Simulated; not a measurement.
A nudged elastic band was laid between two geometries of ClH4NSi + H2O + H3N (14 atoms, charge 0, multiplicity 1).

Method: RKS PBE0-D4/def2-mTZVP.

| Quantity | Value |
| --- | --- |
| movable images | 7 |
| climbing image | yes |
| spring | 5.0 eV/Å² |
| optimiser | quadratic models (default) |
| start path | through a guess of the saddle point |
| force threshold | 0.05 eV/Å |
| iteration limit | 60 |
| end points | relaxed |

Image 0:

```xyz
14
Properties=species:S:1:pos:R:3
Si -0.604 0.594 -0.861
Cl -0.105 -1.481 -1.000
H 0.376 1.383 -1.629
H -1.067 0.889 0.508
N -2.046 0.844 -1.781
H 1.396 -0.033 1.333
N 1.482 0.624 0.556
H 0.479 -2.061 1.259
O 0.881 -1.890 2.124
H -2.014 0.809 -2.790
H -2.931 0.486 -1.448
H 2.302 0.344 0.025
H 1.680 1.541 0.946
H 0.172 -2.049 2.757
```

Image 8:

```xyz
14
Properties=species:S:1:pos:R:3
Si -0.609 0.297 -0.903
Cl 1.389 -2.901 -0.168
H -0.017 -0.316 -2.120
H -1.507 -0.660 -0.211
N -1.579 1.695 -1.173
H 0.833 -0.398 1.513
N 0.740 0.729 0.143
H 1.231 -2.193 0.992
O 0.975 -1.169 2.130
H -1.314 2.406 -1.839
H -2.583 1.623 -1.108
H 1.660 0.598 -0.261
H 0.679 1.668 0.521
H 0.102 -1.378 2.485
```

(1) What changes between the two ends?

(2) What energy profile does the band end with?

(3) What is the geometry of the highest image?

Answers

(1) Bonds broken: Si1–Cl2, H6–N7, H8–O9. Bonds formed: Si1–N7, Cl2–H8, H6–O9. ClH4NSi + H2O + H3N becomes ClH + H2O + H6N2Si.

(2) The forces met the threshold. The highest image is number 6 of 0 to 8, 44.0 kJ/mol above the first end and 8.0 kJ/mol above the last; the last end lies 36.0 kJ/mol above the first. The profile has 2 maxima (images 3, 6) with wells between them (image 5): this band takes more than one step, which may be the mechanism or a detour left from its start path. A vibrational analysis at the climbing image gives one clearly imaginary mode, 457i cm⁻¹: a first-order saddle point. The orbitals stay closed-shell, which can raise the energy where a bond breaks towards radicals; this wasn't checked here.

```tsv
image	path coordinate (Å)	energy (kJ/mol)	Si1–Cl2 (Å)	H6–N7 (Å)	H8–O9 (Å)
0	0.00	0.0	2.14	1.02	0.97
1	1.31	13.0	2.16	1.03	0.97
2	2.62	16.0	2.21	1.03	0.98
3	3.92	16.6	2.26	1.04	0.98
4	5.23	15.6	2.41	1.04	0.98
5	6.54	6.5	2.49	1.04	0.98
6	7.83	44.0	3.32	1.43	1.13
7	8.34	36.8	3.60	1.74	1.49
8	8.85	36.0	3.84	1.78	1.55
```

(3) 
```xyz
14
Properties=species:S:1:pos:R:3
Si -0.565 0.184 -0.905
Cl 1.193 -2.568 -0.295
H -0.015 -0.277 -2.197
H -1.445 -0.779 -0.210
N -1.487 1.634 -1.062
H 0.791 -0.260 1.332
N 0.812 0.583 0.179
H 1.055 -1.868 1.194
O 0.887 -1.124 2.027
H -1.321 2.287 -1.814
H -2.460 1.640 -0.796
H 1.705 0.304 -0.220
H 0.843 1.575 0.397
H 0.006 -1.330 2.369
```

The run took 11 min on 4 threads of Arm Neoverse N1, with other jobs on the host, peak memory 0.34 GiB.
